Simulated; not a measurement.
Species: Lu V. Configuration: [Xe] 4f13.

All-electron calculation, Dirac Kohn-Sham, LDA (Slater exchange, Perdew-Wang correlation), spin-unpolarised, spherical densities, finite nucleus; open shells fill j = l - 1/2 first; Fermi nuclear charge, rms radius 5.37 fm. Program: a radial shooting solver on a logarithmic mesh with Libxc functionals.

Energy parts (hartree):
part                       energy
total                 -14567.1378
kinetic                16229.0651
electron-nucleus      -36110.5691
Hartree                 5605.9437
exchange-correlation    -291.5775

Orbitals (lengths in bohr, moments of r in powers of bohr):
orbital,occ.,eigenvalue (hartree),<1/r>,<r^2>,<r>,<r^4>,small-component weight
1s1/2,2,-2320.255,82.11,0.0005129,0.01934,7.093e-07,7.10e-02
2s1/2,2,-396.2895,19.87,0.007872,0.08130,0.0001079,1.60e-02
2p1/2,2,-378.5242,19.85,0.005645,0.06743,0.00006541,1.61e-02
2p3/2,4,-337.5062,16.95,0.006854,0.07504,0.00009212,1.46e-02
3s1/2,2,-91.20669,7.283,0.05170,0.2124,0.004040,5.20e-03
3p1/2,2,-83.31345,7.204,0.04759,0.2021,0.003590,5.15e-03
3p3/2,4,-74.56821,6.458,0.05431,0.2164,0.004630,4.74e-03
3d3/2,4,-61.09267,6.351,0.04240,0.1899,0.003193,4.63e-03
3d5/2,6,-59.18174,6.171,0.04425,0.1943,0.003452,4.51e-03
4s1/2,2,-19.58451,3.058,0.2580,0.4777,0.09695,1.70e-03
4p1/2,2,-16.36725,2.950,0.2675,0.4845,0.1072,1.61e-03
4p3/2,4,-14.36306,2.688,0.3046,0.5172,0.1390,1.46e-03
4d3/2,4,-9.05406,2.470,0.3379,0.5394,0.1858,1.27e-03
4d5/2,6,-8.68691,2.407,0.3522,0.5508,0.2020,1.22e-03
4f5/2,6,-2.15778,1.900,0.5847,0.6772,0.8452,8.13e-04
4f7/2,7,-2.09844,1.872,0.6050,0.6882,0.9099,7.95e-04
5s1/2,2,-3.88792,1.174,1.468,1.143,3.154,3.69e-04
5p1/2,2,-2.95770,1.053,1.789,1.259,4.821,3.03e-04
5p3/2,4,-2.67147,0.9664,2.061,1.352,6.377,2.65e-04
5d3/2,0,-1.44587,0.7108,3.672,1.793,21.44,1.47e-04
5d5/2,0,-1.41640,0.6953,3.816,1.829,23.08,1.42e-04
6s1/2,0,-1.27503,0.4989,7.516,2.599,79.10,8.85e-05

The highest occupied level is 4f7/2 at -57.102 eV. Summed over all electrons, <r^2> = 29.14 bohr^2, which gives a Langevin (diamagnetic) susceptibility term of -23.1 x 10^-6 cm^3/mol.

The calculation behind this took 0.22 s of wall time on one thread (processor not recorded).
